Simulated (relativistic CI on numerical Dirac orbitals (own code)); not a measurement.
## No24+: sensitivity of the levels to the model

Base calculation: Dirac-Coulomb-Breit CI, separate exchange-only KLI orbitals for each configuration, a model potential for QED, unscaled Slater integrals.

Configurations in the expansion (outside the closed core [Kr] 4d10 4f14): 5s2 5p6 5d10, 5s2 5p6 5d9 5f, 5s2 5p6 5d9 6s, 5s2 5p6 5d9 5g, 5s2 5p5 5d10 5f, 5s2 5p6 5d9 6p, 5s2 5p5 5d10 5g, 5s2 5p6 5d9 6d, 5s 5p6 5d10 5f, 5s2 5p5 5d10 6s, 5s2 5p6 5d9 7s, 5s2 5p6 5d9 6f, 5s 5p6 5d10 5g, 5s2 5p6 5d9 7p, 5s2 5p5 5d10 6p, 5s2 5p6 5d9 7d, 5s2 5p6 5d9 6g, 5p6 5d10 5f2, 5p6 5d9 5f3, 5p6 5d9 5f2 6s, 5p6 5d9 5f2 5g, 5p5 5d10 5f3, 5p6 5d9 5f2 6p, 5p5 5d10 5f2 5g. Double excitations out of closed p, d and f shells are left out; levels of such configurations are missing from the list, as are those of other unlisted configurations, and high levels can miss mixing partners. These lack a partner that the ground configuration has and come out too high: 5s2 5p6 5d9 6d, 5s2 5p5 5d10 6s, 5s2 5p6 5d9 7s, 5s2 5p6 5d9 6f, 5s2 5p6 5d9 7p.

Variants: (1) Breit term removed; (2) QED terms removed. Shifts of the energy above 5s2 5p6 5d10 1S_0, in cm⁻¹, for the lowest level and the first level of each name with at least 55 % of one term (blank where a level changes its place among those of its configuration and J or its character, or is not in the variant):

| Level | Base | Δ(1) | Δ(2) |
| --- | --- | --- | --- |
| 5s2 5p6 5d10 1S_0 | 0 | 0 | 0 |
| 5s2 5p6 5d9 5f 3P°_0 | 1214793 | +1598 | +184 |
| 5s2 5p6 5d9 5f 3P°_1 | 1229885 | +1899 | +167 |
| 5s2 5p6 5d9 6s 3D_3 | 1236187 | -1787 | -3952 |
| 5s2 5p6 5d9 5f 3H°_5 | 1253204 | +2067 | +183 |
| 5s2 5p6 5d9 5f 3F°_3 | 1270407 | +1957 | +174 |
| 5s2 5p6 5d9 5f 3H°_6 | 1275307 | +3197 | +61 |
| 5s2 5p6 5d9 5f 3F°_4 | 1302487 | +3020 | +61 |
| 5s2 5p6 5d9 5f 3G°_5 | 1312546 | +3057 | +60 |
| 5s2 5p6 5d9 5f 3D°_1 | 1344754 | +3294 | -3 |
| 5s2 5p6 5d9 6s 3D_1 | 1393682 | +740 | -4272 |
| 5s2 5p6 5d9 5f 3H°_4 | 1404821 | +4548 | -128 |
| 5s2 5p6 5d9 5f 3G°_3 | 1443251 | +4522 | -142 |
| 5s2 5p6 5d9 5f 1P°_1 | 1654327 | +2903 | -294 |
| 5s2 5p6 5d9 6p 3F°_2 | 1701816 | -1820 | -1228 |
| 5s2 5p6 5d9 6p 3F°_4 | 1889327 | -851 | -929 |
| 5s2 5p6 5d9 6p 1P°_1 | 1895688 | -760 | -931 |
| 5s2 5p6 5d9 6p 3D°_3 | 1907189 | -855 | -922 |
| 5s2 5p6 5d9 6p 3P°_0 | 2033628 | +1596 | -1253 |
| 5s2 5p6 5d9 6d 1P_1 | 2402941 | +1022 | -278 |
| 5s2 5p6 5d9 6d 3G_5 | 2409083 | +1080 | -284 |
| 5s2 5p6 5d9 6d 3D_3 | 2419400 | +1029 | -283 |

At this charge energies of transitions that change n are usually good to better than 1 %, and those within a shell (Δn = 0) to a few per cent.

Ionisation energy from the two ground configurations alone: base 701.33 eV; Breit term removed 701.632 eV. The NIST ASD value (theoretical) is 701 eV.

LS names give the leading component of a level, which can be under half, so a name can repeat, a term be missing and a line seem to break the LS rules.

Timing: 3 timed runs behind this took 4 to 4.7 s of wall time each, on one thread of Intel Xeon 6975P-C (Granite Rapids). The hosts were shared, so the times are rough.
